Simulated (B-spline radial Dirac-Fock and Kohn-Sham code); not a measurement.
## Sg⁸⁺: M5-N45N45 lines in intermediate coupling

System: seaborgium as Sg⁸⁺, 1s2 2s2 2p6 3s2 3p6 3d10 4s2 4p6 4d10 4f14 5s2 5p6 5d10 5f12 6s2 6p6 (tabulated as the ground configuration, which this calculation does not bear out).

The run's input, task.json:

```json
{"items": [{
  "Z": 106,
  "q": 8,
  "cfg": [[1, 0, 2], [2, 0, 2], [2, 1, 6], [3, 0, 2], [3, 1, 6], [3, 2, 10], [4, 0, 2], [4, 1, 6], [4, 2, 10], [4, 3, 14], [5, 0, 2], [5, 1, 6], [5, 2, 10], [5, 3, 12], [6, 0, 2], [6, 1, 6]],
  "A": 269,
  "rrms": 5.9666,
  "do": ["binding", "quiet", "double"]
}]}
```

Command: `python xray_run.py task.json out`

Level of theory: Dirac-Fock (average of configuration) total-energy differences with a finite nucleus, the Breit interaction including its frequency dependence, and self-energy and vacuum-polarisation corrections; a radial finite-basis atomic code. The two-hole levels come from diagonalising the Coulomb interaction among the jj configurations; intensities are independent-particle Coulomb rates. Kinetic energies are from the vacuum level. No correlation. Open outer shells are spectators and are not coupled to the holes.

| kinetic energy (eV) | J | leading jj holes (weight) | leading LS term (weight) |
| --- | --- | --- | --- |
| 2422.1 | 0 | N4N4 (1.00) | ³P0 (0.55) |
| 2436.5 | 2 | N4N4 (1.00) | ³F2 (0.64) |
| 2521.5 | 4 | N4N5 (1.00) | ¹G4 (0.83) |
| 2522.3 | 1 | N4N5 (1.00) | ³P1 (1.00) |
| 2524.8 | 2 | N4N5 (1.00) | ³P2 (0.51) |
| 2530.6 | 3 | N4N5 (1.00) | ³F3 (1.00) |
| 2602.5 | 0 | N5N5 (1.00) | ¹S0 (0.55) |
| 2614.9 | 2 | N5N5 (1.00) | ¹D2 (0.48) |
| 2620.0 | 4 | N5N5 (1.00) | ³F4 (0.83) |

The intensity is shared as follows: 2620.0 eV 26.6 %, 2521.5 eV 21.4 %, 2614.9 eV 18.8 %, 2530.6 eV 10.5 %, 2524.8 eV 10.0 %, 2522.3 eV 6.4 %, 2602.5 eV 5.6 %, 2436.5 eV 0.5 %, 2422.1 eV 0.1 %.

The strongest line, by its leading LS label ³F4, lies at 2620.0 eV. The mean weight of the leading component is 1.00 in jj and 0.71 in LS coupling, so jj labels describe these levels better.
